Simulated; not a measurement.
Results of a calculation; reference values are marked as such.
Valence configurations of neutral californium (all share [Rn]). Level of theory: scalar-relativistic Kohn-Sham, PBE, spin-unpolarised, spherical densities, point nucleus (a radial shooting solver on a logarithmic mesh with Libxc functionals). Energies are relative to 5f10 7s2; eigenvalues in eV.

| valence | E (eV) | e(5f) | e(6d) | e(7p) | e(7s) |
|---|---|---|---|---|---|
| 5f10 7s2 | 0.000 | -4.065 | - | - | -3.972 |
| 5f10.5 7s1.5 | 0.373 | -1.851 | - | - | -3.475 |
| 5f10 7s1.5 7p0.5 | 1.587 | -5.004 | - | -1.294 | -4.557 |
| 5f9.5 6d0.5 7s2 | 2.080 | -6.231 | -1.319 | - | -4.388 |
| 5f10 6d1 7s1 | 3.208 | -3.947 | -0.817 | - | -4.029 |
| 5f9 6d1 7s2 | 4.962 | -8.320 | -1.808 | - | -4.692 |
| 5f9 7s2 7p1 | 6.121 | -11.003 | - | -1.935 | -6.072 |
| 5f10 6d1 7p1 | 6.340 | -5.395 | -1.813 | -1.668 | - |
| 5f8 7s2 7p2 | 18.419 | -18.300 | - | -2.827 | -7.949 |

NIST lists [Rn] 5f10 7s2 as the ground configuration; this level of theory agrees among the configurations tried. The energies are those of spherical spin-averaged densities, not of single terms. No valid solution was reached for [Rn] 5f12.

Time and hardware: 10 timed runs behind this (1 unconverged or failed) lasted 0.26 to 2.9 s of wall time each (median 0.29 s), on one thread (processor not recorded).
